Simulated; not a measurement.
Ac I, configuration [Rn] 6d1 7s2. All-electron calculation, scalar-relativistic Kohn-Sham, PBE, spin-polarised, spherical densities, point nucleus; open shells are filled with parallel spins first (spin-orbit coupling, left out, can overturn this in heavy ions). Program: a radial shooting solver on a logarithmic mesh with Libxc functionals.

Unscreened Slater integrals over Kohn-Sham orbitals (hartree). They are taken over the spin-up orbitals.

\begin{tabular}{lr}
integral & value \\ \hline
F0(6d,6d) & 0.25825 \\
F2(6d,6d) & 0.13159 \\
F4(6d,6d) & 0.085731 \\
F0(6d,7s) & 0.22722 \\
G2(6d,7s) & 0.093226 \\
F0(6d,6p) & 0.31601 \\
F2(6d,6p) & 0.13584 \\
G1(6d,6p) & 0.13732 \\
G3(6d,6p) & 0.085521 \\
F0(6d,6s) & 0.32723 \\
G2(6d,6s) & 0.062020 \\
F0(7s,7s) & 0.20948 \\
F0(7s,6p) & 0.25768 \\
G1(7s,6p) & 0.024778 \\
F0(7s,6s) & 0.26346 \\
G0(7s,6s) & 0.010254 \\
F0(6p,6p) & 0.45480 \\
F2(6p,6p) & 0.24826 \\
F0(6p,6s) & 0.49760 \\
G1(6p,6s) & 0.31031 \\
F0(6s,6s) & 0.56133 \\
\end{tabular}

Derived for the open shells (J is the average intra-shell exchange parameter used in DFT+U). 6d: Racah B = F2/49 - 5 F4/441 = 0.001714 hartree, C = 35 F4/441 = 0.006804 hartree, C/B = 3.97, F4/F2 = 0.651, J = (F2 + F4)/14 = 0.01552 hartree.

The calculation behind this took 0.47 s of wall time on one thread (processor not recorded).
